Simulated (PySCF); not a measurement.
Metal–ligand bonds in Cd(Cl)1–Y. All species are isolated molecules in the gas phase. One relaxed conformer stands for each flexible species; it need not be the lowest. Multiplicities are imposed; where one is given, others were not computed. Strings in code marks are SMILES.

The LUMO from two functionals at the same geometries (r2SCAN-D4/def2-SVP), both in PySCF: PBE-D3(BJ)/def2-TZVP and TPSSh-D3(BJ)/def2-TZVP. 

```
species                          PBE-D3(BJ)/def2-TZVP (eV)
-------------------------------  -------------------------
Y = Cl                                               -3.15
Y = F ([Cd(Cl)(F)])                                  -3.24
Y = Br                                               -3.16
Y = OH ([Cd(Cl)(OH)])                                -2.76
Y = NH2 ([Cd(Cl)(NH2)])                              -2.26
Y = CH3 ([Cd(Cl)(CH3)])                              -1.69
Y = OCH3 ([Cd(Cl)(OCH3)])                            -2.77
Y = N(CH3)2 ([Cd(Cl)(N(CH3)2)])                      -2.26
```

### Question
What does TPSSh-D3(BJ)/def2-TZVP give for each?

### Answer

- Y = Cl: -2.64
- Y = F ([Cd(Cl)(F)]): -2.70
- Y = Br: -2.66
- Y = OH ([Cd(Cl)(OH)]): -2.24
- Y = NH2 ([Cd(Cl)(NH2)]): -1.75
- Y = CH3 ([Cd(Cl)(CH3)]): -1.20
- Y = OCH3 ([Cd(Cl)(OCH3)]): -2.24
- Y = N(CH3)2 ([Cd(Cl)(N(CH3)2)]): -1.75
Over these rows, drawn at random from the members with no instability flagged (it was tested for open shells, ions and some series alone), PBE minus TPSSh-D3(BJ): mean -0.52 eV, from -0.55 eV to -0.49 eV.
